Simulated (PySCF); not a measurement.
**Electric field gradients and quadrupole coupling constants**

C3H11NSi2.
Structure used (PBE0-D3(BJ)/def2-SVP), in Å, numbered top down from 1:
```xyz
17
C3H11NSi2 angstrom
N      1.4677   -1.3374    0.7435
C      1.8761    0.0209    0.4131
Si     0.3119    1.0185    0.0481
C     -0.7224    0.1388   -1.2856
Si    -1.9205   -0.3832    0.0960
C     -1.0273    0.7169    1.3736
H      2.2642   -1.9689    0.7917
H      1.0227   -1.3666    1.6583
H      2.5237    0.5260    1.1615
H      2.4549    0.0031   -0.5272
H      0.6387    2.4584   -0.2136
H     -0.1921   -0.6859   -1.7844
H     -1.1719    0.7940   -2.0475
H     -1.8898   -1.8410    0.4213
H     -3.3426    0.0249   -0.1426
H     -1.6100    1.6195    1.6184
H     -0.7077    0.2570    2.3209
```

Field gradients from the PBE0/pcSseg-1 density (PySCF, non-relativistic), principal values in atomic units, ordered |Vxx| ≤ |Vyy| ≤ |Vzz|:

```csv
atom,Vxx,Vyy,Vzz
N1,0.4779,0.6791,-1.1570
```

**Question.** Find the asymmetry η = (Vxx − Vyy)/Vzz and the couplings χ = eQV/h (234.96 MHz × Q in barn × V in au), with Q(14N) = 0.02044 b.

**Answer.** 
```json
{"atom": "N1", "environment": "primary amine nitrogen", "nucleus": "14N", "η": "0.17", "χzz (MHz)": "-5.56", "χxx (MHz)": "2.30", "χyy (MHz)": "3.26"}
```

The tensor is traceless: Vxx + Vyy + Vzz = 0.

**Question.** What is Vzz at N1 in SI units (1 au = 9.71736 × 10²¹ V/m²)?

**Answer.** -1.1570 au = -11.243 × 10²¹ V/m².

**Question.** And the gradient at the other heavy atoms, for which no coupling is worked out here?

**Answer.** 
| atom | environment | Vzz (au) | η |
| --- | --- | --- | --- |
| C2 | sp3 carbon bound to nitrogen | 0.231 | 0.65 |
| Si3 | SiH silicon | 0.145 | 0.45 |
| C4 | sp3 carbon bound to silicon | 0.048 | 0.37 |
| Si5 | SiH2 silicon | 0.133 | 0.42 |
| C6 | sp3 carbon bound to silicon | 0.066 | 0.43 |

Were the hydrogens deuterons (Q(2H) = 0.00286 b), χzz would run from 93 kHz (H11 and H15) to 263 kHz (H7).

The structure is a single PBE0-D3(BJ)/def2-SVP conformer in the gas phase; no vibrational or solvent corrections. The basis is small and wasn't made for field gradients, so the couplings can be 20 % off.

Time and hardware: the PBE0/pcSseg-1 NMR shielding run behind this (17 atoms in its input) took 34 s of wall time on one thread of Arm Neoverse N1, with a peak memory of 0.83 GiB. The host was shared with other jobs.
